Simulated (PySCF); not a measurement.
A calculated (r2SCANh, PySCF 2.14, aug-cc-pwCVTZ-DK3, the spin-free X2C one-electron Hamiltonian (Gaussian nucleus)) atom or ion has these occupied shells.

```
shell  electrons  orbital energy (eV)  rms radius, mean of both spins (bohr)
 1s α          1             -95622.3                                 0.0172
 1s β          1             -95622.2                                 0.0172
 2s α          1             -17380.1                                 0.0694
 2s β          1             -17380.1                                 0.0694
 2p α          3             -14872.9                                 0.0644
 2p β          3             -14872.9                                 0.0644
 3s α          1              -4262.9                                  0.177
 3s β          1              -4262.8                                  0.177
 3p α          3              -3543.6                                  0.181
 3p β          3              -3543.6                                  0.181
 3d α          5              -2801.5                                  0.165
 3d β          5              -2801.5                                  0.165
 4s α          1              -1016.6                                  0.386
 4s β          1              -1016.5                                  0.386
 4p α          3              -778.11                                  0.412
 4p β          3              -778.03                                  0.412
 4d α          5              -499.93                                  0.436
 4d β          5              -499.85                                  0.436
 4f α          7              -201.08                                  0.455
 4f β          7              -201.00                                  0.455
 5s α          1              -193.20                                  0.838
 5s β          1              -193.02                                  0.838
 5p α          3              -123.78                                  0.948
 5p β          3              -123.63                                  0.948
 5d α          5              -43.215                                   1.20
 5d β          5              -42.821                                   1.20
 6s α          1              -22.179                                   2.07
 6p α          3               -8.454                                   2.75
 6p β          3               -7.500                                   2.75
```

Q: Name the element and its charge.

A: At (astatine, neutral), in [Xe] 4f14 5d10 6s1 6p6, 2S determinant (an excited configuration).
